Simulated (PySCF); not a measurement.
H3P, triplet, geometry from GFN2-xTB (a higher spin typed on purpose: for a closed-shell molecule this is an excited state); PBE0/def2-TZVP, TDA (PySCF).

This input is right and runs as meant.

The PySCF input:
```python
from pyscf import gto, scf, dft, tdscf

mol = gto.M(
    atom='''
P    -0.078310    0.007660    0.019735
H     0.106105    1.503735    0.022361
H     1.261562   -0.123408   -0.317918
H    -0.193010   -1.495233   -0.000461
''',
    basis='def2-tzvp',
    charge=0,
    spin=2,
    verbose=3,
)

mf = dft.UKS(mol)
mf.xc = 'pbe0'
mf.kernel()
td = mf.TDA()
td.nstates = 5
td.kernel()
td.analyze()
```

It converges to -342.89463 Eh.

Edit:
```diff
 td = mf.TDA()
-td.nstates = 5
+td.nstate = 5
 td.kernel()
```

**Question.** What happens when this is run?

**Answer.** td.nstate is no attribute, so the default of three states ran. The run ends without an error and gives excitation energies of 4.37, 4.77, 5.55 eV, where the correct input gives 4.37, 4.77, 5.55, 6.31, 6.41 eV.

Edit:
```diff
 td.nstates = 5
+td.max_cycle = 1
 td.kernel()
```

**Question.** What does the program do after this edit?

**Answer.** td.max_cycle is too small. The run doesn't converge: `TD-SCF states [0, 1, 2, 3, 4] not converged.`.

Edit:
```diff
 mf.kernel()
-td = mf.TDA()
+td = mf.TDDFT_TDA()
 td.nstates = 5
```

**Question.** What happens when this is run?

**Answer.** The class name is misspelt. The run stops with an error: `AttributeError: 'UKS' object has no attribute 'TDDFT_TDA'`.
